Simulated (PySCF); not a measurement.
Spin states of MnS, started linear. Each multiplicity (2, 4, 6, 8) was relaxed separately from this start (or a copy with other small noise):

```xyz
2

Mn    -0.0188     0.0069    -1.1218
S      0.0188    -0.0069     1.1218
```

Charge 0. Energies are electronic, without zero-point terms. Only these multiplicities were tried. The multiplicity alone is fixed; the spatial state is the one that the search reached.

Question: Give the order of the spin states from PBE0-D3(BJ)/def2-SVP (PySCF; unrestricted).

Answer: Sextet < octet < quartet < doublet. The sextet lies lowest; the octet follows 17.7 kcal/mol above it.

```json
[
 {"state": "doublet", "ΔE (kcal/mol)": "58.8", "<S²>": "2.56", "point group": "C∞v", "bonding": "same bonds", "Hessian": "minimum"},
 {"state": "quartet", "ΔE (kcal/mol)": "22.4", "<S²>": "5.29", "point group": "C∞v", "bonding": "same bonds", "Hessian": "minimum"},
 {"state": "sextet", "ΔE (kcal/mol)": "0.0", "<S²>": "8.88", "point group": "C∞v", "bonding": "same bonds", "Hessian": "minimum"},
 {"state": "octet", "ΔE (kcal/mol)": "17.7", "<S²>": "15.75", "point group": "C∞v", "bonding": "same bonds", "Hessian": "minimum"}
]
```

- doublet: Bond lengths (Å): Mn1–S2 1.996.
- quartet: Bonds (Å): Mn1–S2 2.203.
- sextet: Distances (Å): Mn1–S2 2.055.
- octet: Distances (Å): Mn1–S2 2.370.

doublet: <S²> is 2.56 against 0.75 for a pure state, so the energy is that of a mixture of spin states.
quartet: <S²> is 5.29 against 3.75 for a pure state, so the energy is that of a mixture of spin states.
sextet: <S²> is 8.88 against 8.75 for a pure state.
